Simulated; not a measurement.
Results of a calculation; reference values are marked as such.
All-electron atom: the oxygen ion O4+ in [He] 2s2.

Level of theory: scalar-relativistic Kohn-Sham, LDA (Slater exchange, Perdew-Wang correlation), spin-polarised, spherical densities, finite nucleus; Fermi nuclear charge, rms radius 2.6991 fm (a radial shooting solver on a logarithmic mesh with Libxc functionals).

Energy parts (hartree):
| part | energy |
|---|---|
| total | -67.86615 |
| kinetic | 67.76168 |
| electron-nucleus | -146.94420 |
| Hartree | 16.79869 |
| exchange-correlation | -5.48232 |

Orbitals (lengths in bohr, moments of r in powers of bohr):
orbital  occ.  eigenvalue (hartree)     <r>    <r^2>
1s          2             -22.65473  0.1997  0.05378
2s          2              -3.75807  0.9334    1.023
2p          0              -3.28061  0.8518   0.8838
3s          0              -1.31760   2.357    6.325

The highest occupied level is 2s at -102.26 eV. The electron density at the nucleus is 327.3 e/bohr^3 (large components only). For comparison, the ionisation energy in NIST's Atomic Spectra Database is 113.90 eV (measured). In exact Kohn-Sham theory the highest level is minus the ionisation energy, but local and semilocal functionals leave it too shallow, through self-interaction and a potential that decays too fast; potentials with the right tail come closer.

Time and hardware: the run behind this took 0.06 s on one thread (processor not recorded).
